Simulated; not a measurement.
All-electron atom: U3+ in [Rn] 5f3. All-electron calculation, scalar-relativistic Kohn-Sham, PBE, spin-polarised, spherical densities, finite nucleus; open shells are filled with parallel spins first (spin-orbit coupling, left out, can overturn this in heavy ions); Fermi nuclear charge, rms radius 5.8571 fm. Program: a radial shooting solver on a logarithmic mesh with Libxc functionals.

Radial electron density D(r) = 4 pi r^2 rho(r):

```
   r/bohr * D(r) (the largest magnitude, 180, reaches the edge; | marks zero)
 0.001772 |             *
 0.002047 |               *
 0.002364 |                  *
 0.002752 |                     *
 0.003178 |                        *
   0.0037 |                           *
 0.004273 |                              *
 0.004934 |                                 *
 0.005745 |                                    *
 0.006634 |                                      *
 0.007662 |                                       *
  0.00892 |                                        *
   0.0103 |                                       *
   0.0119 |                                      *
  0.01385 |                                    *
  0.01599 |                                   *
  0.01847 |                                   *
   0.0215 |                                     *
  0.02483 |                                        *
  0.02868 |                                             *
  0.03339 |                                                  *
  0.03856 |                                                      *
  0.04453 |                                                      *
  0.05184 |                                                   *
  0.05987 |                                               *
   0.0697 |                                           *
   0.0805 |                                           *
  0.09297 |                                               *
   0.1082 |                                                   *
    0.125 |                                                    *
   0.1444 |                                               *
    0.168 |                                      *
   0.1941 |                                *
   0.2241 |                                *
   0.2609 |                                    *
   0.3013 |                                     *
    0.348 |                                 *
   0.4051 |                        *
   0.4679 |                 *
   0.5404 |            *
   0.6291 |           *
   0.7265 |          *
    0.839 |        *
   0.9768 |      *
    1.128 |    *
    1.313 |   *
    1.517 |  *
    1.752 | *
    2.039 | *
    2.355 |*
     2.72 *
    3.166 *
    3.656 *
    4.223 *
    4.916 *
    5.677 *
```

D(r) has 4 maxima, at r = 0.00857, 0.0424, 0.118, 0.292 bohr, and minima at 0.0173, 0.0749, 0.209 bohr, inside which lie 1.85, 10.86, 30.08 electrons.

The calculation behind this took 0.35 s of wall time on one thread (processor not recorded).
